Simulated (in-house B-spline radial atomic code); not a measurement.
Radial electron density of the radon ion Rn⁷⁺, [Xe] (4f5/2)5 (4f7/2)8 5d10 6s2. Level of theory: Dirac-Hartree-Fock, average of the jj configuration, Fermi nucleus of rms radius 5.6915 fm; calculated with an all-electron radial atomic-structure program (B-spline basis).

Columns: r (bohr), 4πr²n(r) (electrons per bohr), bar.

```
0.000358    3.537 #
0.000443      4.9 #
 0.00055    6.782 ##
0.000682    9.313 ###
0.000846    12.71 ###
 0.00105    17.22 #####
  0.0013    23.04 ######
 0.00161    30.52 ########
   0.002    40.04 ###########
 0.00248    51.56 ##############
 0.00307    64.98 ##################
 0.00381    80.11 ######################
 0.00473    95.87 ##########################
 0.00586    110.5 ##############################
 0.00727      122 #################################
 0.00902    128.3 ###################################
  0.0112      128 ###################################
  0.0139    122.3 #################################
  0.0172    115.5 ###############################
  0.0213      114 ###############################
  0.0264    123.3 #################################
  0.0328    142.4 #######################################
  0.0407    160.1 ###########################################
  0.0504    162.3 ############################################
  0.0625    146.8 ########################################
  0.0775    131.5 ####################################
  0.0961    137.1 #####################################
   0.119    154.2 ##########################################
   0.148    148.1 ########################################
   0.183    113.3 ###############################
   0.227    90.55 #########################
   0.282    100.9 ###########################
    0.35    105.1 #############################
   0.433     77.5 #####################
   0.538    45.22 ############
   0.667    33.08 #########
   0.827    29.26 ########
    1.03    20.88 ######
    1.27    11.55 ###
    1.58    5.093 #
    1.95    1.919 #
    2.42   0.5033 
    3.01  0.07386 
    3.73 0.005212 
    4.62 0.0001411 
    5.73 1.101e-06
```

On this grid the curve has 4 maxima, near 0.00902, 0.0504, 0.119, 0.35 bohr.

The 4f5/2 radial function P(r) = rR(r), positive near the nucleus, with its small component Q(r) (sign convention: Q ≈ (P' + κP/r)/2c):

```json
{"r (bohr)": "0.0172", "P": "0.001894", "Q": "0.002321"}
{"r (bohr)": "0.0264", "P": "0.008137", "Q": "0.006637"}
{"r (bohr)": "0.0407", "P": "0.03297", "Q": "0.01731"}
{"r (bohr)": "0.0625", "P": "0.1174", "Q": "0.03866"}
{"r (bohr)": "0.0961", "P": "0.3533", "Q": "0.07021"}
{"r (bohr)": "0.148", "P": "0.8378", "Q": "0.09552"}
{"r (bohr)": "0.227", "P": "1.434", "Q": "0.08764"}
{"r (bohr)": "0.35", "P": "1.63", "Q": "0.04649"}
{"r (bohr)": "0.538", "P": "1.111", "Q": "0.01078"}
{"r (bohr)": "0.827", "P": "0.4021", "Q": "-0.0003988"}
{"r (bohr)": "1.27", "P": "0.06527", "Q": "-0.0004411"}
{"r (bohr)": "1.95", "P": "0.00367", "Q": "-3.574e-05"}
```

Time and hardware: the calculation behind this needed 2.1 s (wall time) on one thread (processor not recorded).
